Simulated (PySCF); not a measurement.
Bonds: Al1-N4, Al1-N9, N4-C5, N4-Al6, Al6-N9, N9-C10. Al1 carries H2, H3; N4 carries H11; C5 carries H12, H13, H14; Al6 carries H7, H8; N9 carries H15; C10 carries H16, H17, H18.

PySCF 2.14.0 with density-fitted response routines calculation with NMR shieldings at B3LYP/pcSseg-1 (pcSseg-2 on Al)/GIAO and coordinates at the PBE0-D3(BJ)/def2-SVP level; one averaged value for each set of equivalent atoms, gas phase, single conformer, non-relativistic Hamiltonian.

References, each an isolated molecule treated in the same way: TMS for ¹³C (σ = 179.24 ppm), ¹H (σ = 31.38 ppm); [Al(H2O)6]3+ for ²⁷Al (σ = 571.15 ppm); ¹⁵N (σ = 263.54 ppm) vs NH3.

| atoms | nucleus | count | δ (ppm) |
| --- | --- | --- | --- |
| N4/N9 | ¹⁵N | 2 | 33.9 |
| Al1/Al6 | ²⁷Al | 2 | ? |
| H2/H3/H7/H8 | ¹H | 4 | 4.11 |
| H12/H13/H14/H16/H17/H18 | ¹H | 6 | ? |
| H11/H15 | ¹H | 2 | 0.52 |
| C5/C10 | ¹³C | 2 | 33.7 |

Problem. Complete the table.

Solution. 
- H12/H13/H14/H16/H17/H18: 2.56 ppm, hydrogen on a carbon bonded to N
- Al1/Al6: 164.3 ppm, aluminium bonded to 2 N, 2 H

OH/NH shifts are gas-phase values; hydrogen bonding in solution moves them, usually downfield. Hydrides on Al or Ga are broadened by the quadrupolar metal nucleus. Shifts are as computed, not scaled to solution data. Of 1211 compounds with measured shifts, 218 miss one by over three times the rms of a fit or turn the order of signals round; such compounds aren't used in these exercises. Experimental scales use liquid or dissolved standards, which lie at an offset from isolated NH3 (liquid NH3: subtract about 20 ppm).

Run time: the B3LYP/pcSseg-1 Al:pcSseg-2 NMR shielding run behind this (18 atoms in its input) took 26 s on one thread of Arm Neoverse V1, with a peak memory of 1.1 GiB. The host was shared with other jobs.
